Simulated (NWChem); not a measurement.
```tsv
	SMILES	formula	geometry optimised at
A	[SiH3]C1CC1	C3H8Si	PBE0/def2-SVP
B	FBS	BH2SF	PBE-D3(BJ)/def2-SVP
C	[Cl][AlH][Cl]	AlHCl2	PBE-D3(BJ)/def2-SVP
D	[NH2][Be][NH2]	BeN2H4	PBE0/def2-SVP
```

**Question.** Rank by dipole moment, lowest first, as NWChem gives it at PBE0/6-311++G**. Flexible species stand in one conformer each, which need not be the lowest.

**Answer.** D (0.00 D), A (0.93 D), C (1.41 D), B (1.82 D)
